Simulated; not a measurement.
PBE exchange is replaced step by step with exact exchange (0 % is PBE, 25 % PBE0; no dispersion term), basis def2-SVP. System: RhCp(isoprene) (C10H13Rh). The state is a singlet with charge 0. Geometry: PBE-D4/def2-SVP, each spin state at its own.

The relaxed triplet has other bonds than the singlet, so its gap is one between isomers.

Geometry of the singlet:

```xyz
24

Rh    0.064   -0.428   -0.057
C     0.565    0.051   -2.206
C    -0.095   -1.234   -2.124
C     0.730   -2.111   -1.353
C     1.893   -1.358   -0.933
C     1.803   -0.039   -1.493
H     0.192    0.928   -2.750
H    -1.055   -1.492   -2.587
H     0.521   -3.162   -1.122
H     2.725   -1.749   -0.335
H     2.544    0.761   -1.378
C    -1.883    0.256    0.471
C    -0.872    1.074    1.103
C    -0.734    2.555    0.875
C     0.080    0.337    1.904
C    -0.085   -1.092    1.964
H    -2.487    0.734   -0.319
H     0.319    2.888    0.964
H    -1.109    2.840   -0.129
H    -1.333    3.119    1.623
H     0.964    0.855    2.313
H     0.755   -1.683    2.365
H    -2.426   -0.515    1.044
H    -1.076   -1.536    2.158
```

In the def2 sets Rh takes a core potential; there is no spin–orbit coupling.

```json
{"exact exchange (%)": "5", "HOMO (eV)": "-4.74", "LUMO (eV)": "-1.06", "gap (eV)": "3.68", "triplet − singlet (kJ/mol)": "180.3"}
{"exact exchange (%)": "10", "HOMO (eV)": "-4.95", "LUMO (eV)": "-0.86", "gap (eV)": "4.10", "triplet − singlet (kJ/mol)": "178.8"}
{"exact exchange (%)": "15", "HOMO (eV)": "-5.17", "LUMO (eV)": "-0.65", "gap (eV)": "4.51", "triplet − singlet (kJ/mol)": "177.1"}
{"exact exchange (%)": "50", "HOMO (eV)": "-6.57", "LUMO (eV)": "0.85", "gap (eV)": "7.42", "triplet − singlet (kJ/mol)": "154.5"}
```

**Question.** Fit a straight line to the column «triplet − singlet (kJ/mol)» against the share of exact exchange and predict its value at 35 %.

**Answer.** With x = exact exchange (%) and y = triplet − singlet (kJ/mol): mean x = 20, mean y = 172.7; Σ(x − x̄)(y − ȳ) = -743, Σ(x − x̄)² = 1250; slope b = -0.5944, intercept a = ȳ − b·x̄ = 184.6. The residuals of the fitted rows reach 1.4. At x = 35 the line gives 184.6 + (-0.5944 × 35) = 163.8; the run gave 166.3, 2.5 more than the line.

Run times: 10 timed runs behind this (inputs of 24 atoms) took 1.7 to 4 s of wall time each (median 2.5 s), on one NVIDIA H100 GPU, with 2 threads of AMD EPYC 7R13. Launch command: `dft run in.yaml --threads 2 --pin off --events-out ev --progress --plain --max-ram 22528MiB --backend cuda --devices 0, --max-vram 18GiB`. The hosts and some GPUs were shared, and the program was a development build.
